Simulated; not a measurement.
```yaml
crystal:
  periodic: [false, false, false]
  atoms:
    - {symbol: Ge, position_ang: [0.295117, -0.175401, 0.093900]}
    - {symbol: Ge, position_ang: [-0.131744, -0.669146, 2.187782]}
    - {symbol: H, position_ang: [0.623327, 0.169946, -1.413782]}
basis:
  gaussian: {orbitals: def2-TZVP}
total_charge: -1
hamiltonian: {xc: {name: HF}}
correlation: {method: mp2, frozen_orbitals: {Ge: 9}}
output: {forces: true}
```

```sh
$ dft run in.yaml --threads 4 --pin off --events-out ev --progress --plain --max-ram 3916MiB
```

Output, abridged:

```
Functional definition: HF
Error: "frozen_orbitals" has no count for H
```

Q: Something in this input is off. What?

A: Frozen orbitals are typed for one element alone, and the program wants a count for each (the count typed has to fit that element's core, too). The input was rejected before any iteration.

The calculation behind this (3 atoms in its input) lasted 0.1 s of wall time on 4 threads of AMD EPYC 7R43. The host was shared, and the program was a development build.
